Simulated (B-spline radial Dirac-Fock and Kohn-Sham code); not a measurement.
**Auger decay of the 3d5/2 hole in Cm⁶⁺**

System: Cm⁶⁺ in the configuration [Rn] 5f4, inside a Watson sphere of charge -6 and radius 3 Å (a model of the Madelung potential; inside it an electron's potential energy is raised by 28.8 eV).

Input of the calculation (task.json; shells as n, l, electrons):

```json
{"items": [{
  "Z": 96,
  "q": 6,
  "cfg": [[1, 0, 2], [2, 0, 2], [2, 1, 6], [3, 0, 2], [3, 1, 6], [3, 2, 10], [4, 0, 2], [4, 1, 6], [4, 2, 10], [4, 3, 14], [5, 0, 2], [5, 1, 6], [5, 2, 10], [5, 3, 4], [6, 0, 2], [6, 1, 6]],
  "A": 247,
  "rrms": 5.8153,
  "watson": [-6, 3.0],
  "do": ["binding", "quiet", "decay"],
  "holes": ["K", "L1", "L2", "L3", "M1", "M2", "M3", "M4", "M5", "N1", "N2", "N3", "N4", "N5", "N6", "N7"]
}]}
```

Launch: `python xray_run.py task.json out`

The computed values come from a radial atomic solver: independent-particle radiative and Coulomb Auger rates from relativistic LDA hole-state orbitals, with Dirac-Fock energies. Kinetic energies are configuration averages from the vacuum level; the two-hole energies are estimated from single-hole states.

| transition | kinetic energy (eV) | width (meV) | share (%) |
| --- | --- | --- | --- |
| M5-N1N5 | 1340.2 | 123 | 3.1 |
| M5-N2N5 | 1521.2 | 124 | 3.2 |
| M5-N1N7 | 1734.3 | 70.4 | 1.8 |
| M5-N3N5 | 1822.3 | 177 | 4.5 |
| M5-N2N7 | 1916.2 | 45.6 | 1.2 |
| M5-N4N5 | 2107.4 | 257 | 6.5 |
| M5-N5N5 | 2162.1 | 281 | 7.2 |
| M5-N4N7 | 2503.0 | 158 | 4.0 |
| M5-N5N6 | 2543.1 | 245 | 6.2 |
| M5-N5N7 | 2559.8 | 399 | 10.2 |
| M5-N5O3 | 2808.9 | 43.5 | 1.1 |
| M5-N5O4 | 2925.0 | 52.0 | 1.3 |
| M5-N5O5 | 2937.2 | 96.2 | 2.5 |
| M5-N6N7 | 2938.0 | 709 | 18.1 |
| M5-N7N7 | 2953.2 | 484 | 12.3 |
| M5-N7O5 | 3333.5 | 63.3 | 1.6 |

The listed channels hold 85 % of the non-radiative rate. Summed by principal shells, of 3.92 eV in all: MNN 81.9 %, MNO 16.2 %, MOO 0.9 %, MNP 0.9 %.
